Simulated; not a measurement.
Species: neutral rubidium. Configuration: [Kr] 5s1. Method: scalar-relativistic Kohn-Sham, PBE, spin-polarised, spherical densities, point nucleus; open shells are filled with parallel spins first (spin-orbit coupling, left out, can overturn this in heavy ions); computed with a radial shooting solver on a logarithmic mesh with Libxc functionals.

Local quantities along the radius. ELF = 1/(1 + alpha^2) is the electron localisation function; alpha = (tau - tau_W)/tau_unif compares the Pauli kinetic energy density with that of the uniform gas (summed over spins). tau is taken from the large components.

r (bohr)	ELF	alpha
0.00136	1.000	0.02008
0.001583	1.000	0.02001
0.001858	1.000	0.02009
0.002163	1.000	0.02032
0.002538	1.000	0.02074
0.002955	1.000	0.02133
0.003468	1.000	0.02220
0.004037	0.999	0.02331
0.004738	0.999	0.02485
0.005515	0.999	0.02676
0.006472	0.999	0.02941
0.007535	0.999	0.03273
0.008842	0.999	0.03741
0.01029	0.998	0.04344
0.01198	0.997	0.05175
0.01406	0.996	0.06420
0.01637	0.993	0.08150
0.01921	0.988	0.1091
0.02237	0.978	0.1500
0.02625	0.954	0.2195
0.03056	0.903	0.3284
0.03586	0.789	0.5171
0.04174	0.613	0.7947
0.04899	0.421	1.173
0.05703	0.316	1.472
0.06692	0.310	1.492
0.07791	0.401	1.222
0.0907	0.556	0.8936
0.1064	0.703	0.6504
0.1239	0.774	0.5399
0.1454	0.773	0.5419
0.1693	0.680	0.6861
0.1986	0.466	1.069
0.2313	0.289	1.567
0.2714	0.276	1.621
0.3159	0.430	1.151
0.3708	0.646	0.7410
0.4316	0.756	0.5679
0.5025	0.778	0.5342
0.5897	0.717	0.6279
0.6865	0.547	0.9107
0.8056	0.296	1.544
0.9378	0.196	2.026
1.101	0.318	1.465
1.281	0.619	0.7842
1.503	0.806	0.4912
1.75	0.832	0.4487
2.054	0.764	0.5553
2.391	0.573	0.8624
2.806	0.273	1.632
3.267	0.132	2.566
3.803	0.183	2.111
4.463	0.589	0.8346
5.195	0.935	0.2646
6.097	0.994	0.07724
7.098	0.999	0.02407
8.329	1.000	0.006744
9.697	1.000	0.001852
11.38	1.000	0.0004301
13.25	1.000	0.00009703
15.55	1.000	0.00001747

On this mesh the ELF has minima near r = 0.067, 0.27, 0.94, 3.3 bohr, which separate the shells, and maxima near 0.12 (0.77), 0.50 (0.78), 1.8 (0.83).

The run behind this needed 0.31 s (wall time) on one thread of Arm Neoverse N1. The host was shared with other jobs.
